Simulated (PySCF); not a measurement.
The PySCF input:
```python
from pyscf import gto, scf, dft

mol = gto.M(
    atom='''
C    -0.50390000   -0.01360000    0.01140000
S     1.12520000    0.78930000   -0.10180000
H    -0.59580000   -0.52580000    0.96380000
H    -1.23950000    0.78140000   -0.05410000
H    -0.63110000   -0.70500000   -0.81550000
H     1.84520000   -0.32630000   -0.00380000
''',
    basis='def2-sv(p)',
    spin=2,
    verbose=4,
)

mf = dft.UKS(mol)
mf.xc = 'camb3lyp'
mf.kernel()
mf.analyze()
```

### Question
Estimate the <S^2> that CAMB3LYP/def2-SV(P) in PySCF returns for this input.

### Answer
2.005

### Question
Predict the nuclear repulsion energy at this geometry.

### Answer
56.4425 Eh

The <S^2> belongs to the triplet set by `spin=2`, an excited state of methanethiol, whose ground state is a closed-shell singlet. The nuclear repulsion depends only on the nuclei and their positions, not on the functional, basis or spin state.
